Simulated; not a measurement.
Reactions of C3H5FS (`C=C(S)CF`).

Gas-phase electronic energies from the program, PBE0-D4/def2-TZVP geometries. CCSD(T)/CBS is the MP2 limit (def2-TZVPP, def2-QZVPP) plus CCSD(T) − MP2 in def2-TZVPP, frozen cores. This one scheme is used for every species, atoms too. DFT in def2-TZVPP. Open shells (•) are unrestricted, without spin–orbit coupling. Spin–orbit coupling would lower the free atoms: a little for C, F, S. For Ga outer-core shells are correlated without core-valence functions, so the limit isn't a true one: a few kJ/mol of doubt a bond, and 10 to 20 or more in all where bonds break to atoms. Scalar relativity is left out up to krypton. Each species was taken in one conformer, which may not be the lowest. Close contacts that the SMILES don't draw, and that count in the energies: Ga···S 2.69 Å in `C=C(S)[CH2][GaH2]`.

| reaction | MP2/CBS(def2) (kcal/mol) | B2PLYP (kcal/mol) | CCSD/CBS(def2) (kcal/mol) |
| --- | --- | --- | --- |
| `C=C(S)CF` → `C=CC(F)S` | 0.8 | 0.5 | 0.2 |
| `C=C(S)CF` + `C=C(C)F` → `C/C(F)=C/CF` + `C=CS` | 2.0 | 0.9 | 1.4 |
| `C=C(S)CF` + H₂ → `C=CCF` + H₂S | -11.3 | -14.8 | -15.5 |
| `C=C(S)CF` → 3 C• + F• + 5 H• + S• | 945.1 | 917.0 | 910.0 |
| `C=C(S)CF` → `[CH]F` + `C=CS` | 98.0 | 90.1 | 90.1 |
| `C=C(S)CF` → `[CH2]` (triplet) + `C=C(F)S` | 109.2 | 102.8 | 103.5 |
| `C=C(S)CF` + `[GaH3]` → `C=C(S)[CH2][GaH2]` + H–F | -28.9 | -19.4 | -23.0 |
| `C=C(S)CF` → `CC(=S)CF` | -4.3 | -4.4 | -3.2 |
| `C=C(S)CF` + HCl → `C=C(Cl)CF` + H₂S | 3.9 | 2.8 | 3.2 |
| `C=C(S)CF` → `C=C(F)CS` | -1.4 | -2.1 | -2.0 |

(1) Give the CCSD(T)/CBS values in the same order. (Estimate.)

Largest T1 diagnostic: 0.018, for `[CH]F`.

## Answers

(1) Computed: 0.2, 1.6, -13.7, 926.2, 90.9, 106.0, -24.7, -3.8, 3.4, -1.8 kcal/mol.

Wall times of runs on species here (2 to 12 atoms): PBE0-D4/def2-TZVPP single point (18 runs), 0.05 to 8.5 s each on 2 to 4 threads; CCSD(T)/def2-TZVPP single point (18 runs), 0.1 s to 10 min each on 2 to 4 threads, plus one NVIDIA H100 GPU for one of the runs. They ran on various AMD EPYC, Arm Neoverse and Intel Xeon processors (where recorded). Some hosts and some GPUs were shared with other jobs. The program was a development build.
